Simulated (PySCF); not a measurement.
Computed with PBE-D3(BJ)/def2-TZVP // B3LYP-D3(BJ)/def2-TZVP run with PySCF 2.14.0. Gas-phase values, no solvent. One relaxed conformer stands for a flexible species; it need not be the lowest. Delta-SCF ions had no search for a lower state. Excitations are Tamm–Dancoff values on a coarser integration grid. The basis has no diffuse functions, so Rydberg states are missing or too high.

Reference species (SMILES): `B/C=C\N` (neutral, multiplicity 1).

```json
{
  "HOMO–LUMO gap": "3.34 eV",
  "brightest of the four lowest singlets (TDA)": "4.89 eV",
  "LUMO": "-2.16 eV",
  "vertical ionisation energy (Delta-SCF)": "8.68 eV"
}
```

Changed species: `[H]/B=C/NC`.

Problem. What does the change do to the HOMO–LUMO gap, brightest of the four lowest singlets (TDA), LUMO and vertical ionisation energy (Delta-SCF)?

Solution. the HOMO–LUMO gap falls by 1.66 eV, to 1.68 eV; the brightest of the four lowest singlets (TDA) rises by 0.41 eV, to 5.30 eV; the LUMO falls by 0.32 eV, to -2.48 eV; the vertical ionisation energy (Delta-SCF) falls by 1.37 eV, to 7.31 eV.
